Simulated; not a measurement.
Reaction (cleavage of the Si–B bond): `CCBB[SiH3]` + `B[SiH2]N` → `B[SiH2]N[SiH3]` + `BBCC`

Program: an electronic-structure code. Geometries: PBE0-D4/def2-TZVP. ΔE: electronic, gas phase. CCSD(T)/CBS is the MP2 limit (def2-TZVPP, def2-QZVPP) plus CCSD(T) − MP2 in def2-TZVPP, frozen cores. DFT in def2-TZVPP. Each species was taken in one conformer, which may not be the lowest.

CCSD(T)/CBS gives -0.61 eV.

Question: Another level gave -0.63 eV. Which?
A. r2SCAN-D4/def2-TZVPP
B. MP2/def2-TZVPP
C. ωB97M-V/def2-TZVPP
D. PBE0/def2-TZVPP

Answer: C. ωB97M-V -0.63, r2SCAN-D4 -0.52, MP2/def2-TZVPP -0.69, PBE0 -0.47 eV.

Largest T1 diagnostic among the species: 0.013.

In def2-TZVPP, CCSD(T) changes the Hartree–Fock value by +0.17 eV (the triples alone add +0.02 eV) and MP2 changes it by +0.09 eV. From PBE to PBE0 (25 % exact exchange), in def2-TZVPP and without D4, ΔE moves by −0.08 eV.

CCSD(T)/CBS has its own doubt, a few kJ/mol and more with outer-core shells, so smaller differences from it don't rank the levels.

Wall times of runs on species here (9 to 15 atoms): PBE0-D4/def2-TZVPP single point (4 runs), 2.5 to 3.2 s each; CCSD(T)/def2-TZVPP single point (4 runs), 33 s to 12 min each. They ran on 2 to 4 threads of various Arm Neoverse and Intel Xeon processors. The hosts were shared with other jobs. The program was a development build.
